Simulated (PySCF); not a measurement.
Does the structure fit the spectrum?

A compound C4H12N2Si gives the data below (simulated from a calculation) and was assigned the structure `CC/C(C)=N\N[SiH3]`.

$^{13}$C{$^{1}$H} NMR (computed): δ 146.1 (CH), 24.3 (CH), 21.9 (CH3, 2C).

$^{1}$H NMR (300 MHz, computed): δ 6.27 (d, 1H), 4.90 (br s, 1H), 4.80 (s, 3H), 2.44 (m, 1H), 1.02 (d, 6H).

- GFN2-xTB geometry
- σ from GIAO-PBE0/pcSseg-1
- run in PySCF
- no relativistic terms, gas phase, a single conformation, averaged over atoms made equivalent by symmetry, fast rotation or ring inversion

Chemical shifts δ = σref − σ; $^{1}$H (σref 31.72) and $^{13}$C (σref 186.93) vs TMS, all at this level.

Q: Compare with the shifts computed for the proposed structure, pairing carbons in order of shift.

A: Structure with atom numbers: `[CH3:1][CH2:2]/[C:3]([CH3:4])=[N:5]\[NH:6][SiH3:7]`; H(Xn) means a hydrogen on atom n.

| atom | computed for proposal | given list | difference |
| --- | --- | --- | --- |
| C3 | 145.1 | 146.1 | -1.0 |
| C4 | 27.9 | 24.3 | +3.6 |
| C2 | 23.1 | 21.9 | +1.2 |
| C1 | 10.7 | 21.9 | -11.2 |

The rms difference is 5.9 ppm and the largest -11.2 ppm at C1 (methyl carbon). The proposal also would give 4 carbon signals, not 3. The carbon types in order of shift don't match either: C, CH3, CH2, CH3 for the proposal against CH, CH, CH3, CH3 in the data. The proposal doesn't fit.

Q: Which isomer fits?

A: `N(=C/C(C)C)/N[SiH3]`.

1. Carbon types of the structure: 2 × CH, 2 × CH3, leaving 4 H on heteroatoms.
2. δC 146.1: C=N carbon.
3. δC 24.3: sp3 CH; aliphatic region, no heteroatom directly attached.
4. δC 21.9: methyl carbon; aliphatic region, no heteroatom directly attached.
5. δH 4.90: hydrogen on a nitrogen bonded to O or N; exchangeable, gas-phase position.

This is the structure that produced the data.

OH/NH shifts are gas-phase values; hydrogen bonding in solution moves them, usually downfield. Shifts are as computed. Against solution values, carbons near 30 ppm lie about +3 ppm off and those near 130 ppm about +5 ppm. Of 1211 compounds with measured shifts, 218 miss one by over three times the rms of a fit or turn the order of signals round; such compounds aren't used in these exercises. Multiplicities follow the n + 1 count of equivalent neighbours, as no J values were calculated; m marks all less simple cases, F and P coupling included.

Timing: of two timed runs behind this (PBE0/pcSseg-1 NMR shielding; inputs of 19 atoms), the shorter needed 33 s of wall time and the longer 97 s, on one thread of Arm Neoverse V1 (where recorded). Some hosts were shared with other jobs.
